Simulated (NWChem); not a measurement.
```
           SMILES          formula  geometry optimised at
-  --------------  ---------------  ---------------------
A         O[Si]Br  SiHOBr, singlet    PBE-D3(BJ)/def2-SVP
B       C(=C)=CCl           C3H3Cl          PBE0/def2-SVP
C  [NH2][Pb][NH2]  PbN2H4, singlet          PBE0/def2-SVP
D         [SiH]Br   SiHBr, singlet    PBE-D3(BJ)/def2-SVP
```

Q: Rank by dipole moment, lowest first, as NWChem gives it at RPBE/def2-TZVP; def2 core potentials past Kr. Flexible species stand in one conformer each, which need not be the lowest.

A: C (0.52 D), D (0.90 D), B (1.53 D), A (2.53 D)
